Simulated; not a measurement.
Harmonic frequencies (cm⁻¹) at PBE0-D4/def2-TZVP from the program: 26, 36, 37, 56, 65, 131, 158, 184, 192, 331, 465, 488, 1180, 1182, 1182, 1182, 1190, 1218, 1476, 1478, 1491, 1491, 1492, 1493, 2993, 2995, 3054, 3055, 3057, 3057.

Each molecule was computed in one conformer, which needn't be the lowest.

Task: Which molecule is it?
A. `C[O][Y]([NH2])[Cl]`
B. `[CH3][Y]([CH3])[F]`
C. `C[O][Y]([Cl])[O]C`
D. `[CH3][Y]([CH3])[NH2]`

Result: C.

Wall times of runs on species here: PBE0-D4/def2-TZVP vibrational analysis (4 runs), 92 s to 9.1 min each. They ran on 2 to 4 threads of Arm Neoverse V1 or Intel Xeon Platinum 8259CL (where recorded), plus one NVIDIA H100 GPU for one of the runs. Some shared hosts and GPUs; development build.
